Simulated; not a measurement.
Polarisability of neutral americium, [Rn] 5f7 7s2, at imaginary frequency. Method: scalar-relativistic Kohn-Sham, LB94 model potential, spin-unpolarised, spherical densities, finite nucleus; Fermi nuclear charge, rms radius 5.9048 fm; computed with a radial shooting solver on a logarithmic mesh with Libxc functionals. Response by self-consistent Sternheimer equations with the Hartree and adiabatic LDA kernel, the relativistic mass of each level held fixed and spin-orbit coupling left out.

w (hartree)  alpha1(iw) (bohr^3)
0.00266                    100.3
0.0143                     99.53
0.0360                     95.59
0.0697                     84.93
0.118                      66.91
0.186                      46.73
0.280                      30.39
0.413                      19.50
0.605                      12.72
0.892                      8.328
1.35                       5.233
2.12                       2.986
3.59                       1.454
6.94                      0.5379
17.5                      0.1186

Static values: alpha1 = 100.3 bohr^3 (14.86 angstrom^3; uncoupled 194.7). Recommended static value: 131 bohr^3 (Schwerdtfeger and Nagle, 2023 table).

Beside tabulated values, note that spin-unpolarised runs miss the spin-polarisation part of the exchange energy of open shells.

Time and hardware: the run behind this took 4 s (wall time) on one thread (processor not recorded).
